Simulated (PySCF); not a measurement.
Job file and geometry (Å, from GFN2-xTB) of an NMR shielding run on SMILES [GaH]([CH2]C#C)[O]CC, C₅H₉GaO, GIAO PBE0/pcSseg-1 NMR shielding, non-relativistic, gas phase in PySCF; density fitting, a coarse starting grid and PySCF grid level 2 are the driver's defaults:

```
$ OMP_NUM_THREADS=1 python probes_run.py task.json out

{"job": {"kind": "nmr", "xc": "PBE0", "basis": "pcSseg-1"}, "charge": 0, "multiplicity": 1}
C      4.367801    -0.765527     0.151516
C      3.405088    -0.059591     0.031652
C      2.234288     0.762112    -0.106512
Ga     0.522681    -0.355040     0.100494
O     -0.870436     0.668770    -0.027543
C     -2.273693     0.782233    -0.007911
C     -2.949491    -0.561298     0.232049
H      5.226390    -1.359955     0.253456
H      2.206886     1.242078    -1.091932
H      2.214072     1.547391     0.658188
H      0.375701    -1.905527     0.342185
H     -2.551742     1.486952     0.785886
H     -2.600433     1.198799    -0.968999
H     -4.030548    -0.446997     0.247521
H     -2.669607    -1.255098    -0.561146
H     -2.614555    -0.970356     1.185740
```

Question: What does the program print?

Answer: 
```
coarse grid: 60744 points
cycle   1  E = -2194.9540386705  dE =  1.665e-01  |g| = 1.250e+00  |ddm| = 3.794e+00
cycle   2  E = -2194.4026815301  dE =  5.514e-01  |g| = 2.087e+00  |ddm| = 2.181e+00
cycle   3  E = -2195.1182066175  dE = -7.155e-01  |g| = 4.342e-01  |ddm| = 1.693e+00
cycle   4  E = -2195.1534509059  dE = -3.524e-02  |g| = 9.617e-02  |ddm| = 3.479e-01
cycle   5  E = -2195.1544899783  dE = -1.039e-03  |g| = 3.001e-02  |ddm| = 8.606e-02
cycle   6  E = -2195.1546201881  dE = -1.302e-04  |g| = 1.357e-02  |ddm| = 2.858e-02
cycle   7  E = -2195.1546597071  dE = -3.952e-05  |g| = 5.705e-03  |ddm| = 1.252e-02
cycle   8  E = -2195.1546673669  dE = -7.660e-06  |g| = 7.863e-04  |ddm| = 4.280e-03
final grid: 128888 points
cycle   9  E = -2195.1546640736  dE =  9.782e-08  |g| = 1.093e-03  |ddm| = 1.936e-03
cycle  10  E = -2195.1546634960  dE =  5.776e-07  |g| = 1.915e-03  |ddm| = 2.185e-03
cycle  11  E = -2195.1546643339  dE = -8.379e-07  |g| = 3.130e-04  |ddm| = 1.423e-03
cycle  12  E = -2195.1546643572  dE = -2.330e-08  |g| = 3.872e-05  |ddm| = 2.287e-04
cycle  13  E = -2195.1546643574  dE = -2.465e-10  |g| = 1.201e-05  |ddm| = 2.973e-05
converged SCF energy = -2195.1546643574

GIAO shielding tensors (ppm)
atom      isotropic    diamagn.    paramagn.     s11        s22        s33       span
  0 C      115.871     256.229    -140.358     38.515     50.861    258.238    219.723
  1 C       99.588     259.147    -159.558     -3.355      7.542    294.578    297.932
  2 C      179.425     254.221     -74.796    169.413    175.458    193.403     23.990
  3 Ga    1386.591    2642.297   -1255.705   1271.494   1309.934   1578.345    306.851
  4 O      183.537     406.162    -222.625     56.158    190.852    303.601    247.443
  5 C      116.229     238.383    -122.154     88.434     95.520    164.732     76.298
  6 C      163.018     250.418     -87.400    147.414    160.241    181.400     33.986
  7 H       30.457      33.515      -3.058     25.052     25.240     41.080     16.028
  8 H       29.788      29.563       0.225     24.072     29.455     35.838     11.766
  9 H       29.787      29.480       0.306     24.074     29.491     35.794     11.720
 10 H       25.375      29.428      -4.053     19.447     20.829     35.850     16.403
 11 H       27.203      28.508      -1.304     21.949     26.846     32.815     10.866
 12 H       27.205      28.605      -1.401     21.970     26.833     32.811     10.840
 13 H       30.432      26.927       3.505     26.715     27.326     37.255     10.540
 14 H       30.200      31.049      -0.850     26.894     29.326     34.378      7.484
 15 H       30.216      30.953      -0.738     26.904     29.373     34.371      7.467
```

Relativistic effects, spin–orbit coupling among them, are left out; they matter for Ga and for the light atoms bonded to it.

Size and cost of the density-fitted run: 188 basis functions, 55 s wall time on 1 thread of an Arm Neoverse N1, shared host; peak memory 0.88 GiB.
